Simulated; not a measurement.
The gradient vanishes at this geometry of SnH2Cl.

```xyz
4

Sn    -0.2867     0.0000    -0.1454
Cl    -0.5741     0.0000     2.3310
H     -0.6169     0.0000    -1.9966
H      1.4777     0.0000    -0.1891
```
Charge 0, spin multiplicity 2.

Problem. A frequency calculation with PBE/def2-TZVP with def2 ECPs, unrestricted follows. What does it show?

Solution. First-order saddle, 938i cm⁻¹. Modes (cm⁻¹): 938i, 254, 296, 682, 1245, 1727. The lowest imaginary mode moves mainly H3. Stepping along it and relaxing lowers the energy by 26.4 kcal/mol: the bonds are kept, in a shape that is pyramidal, angles summing to 320° (that point against this one: H–Sn 1.74/1.75 against 1.76/1.88 Å; Cl–Sn 2.37 against 2.49 Å; Cl–Sn–H angles differing by up to 59°), and the point group is then Cs (minimum). At the final point <S²> = 0.75. Spin–orbit coupling is left out, which matters for heavy atoms.
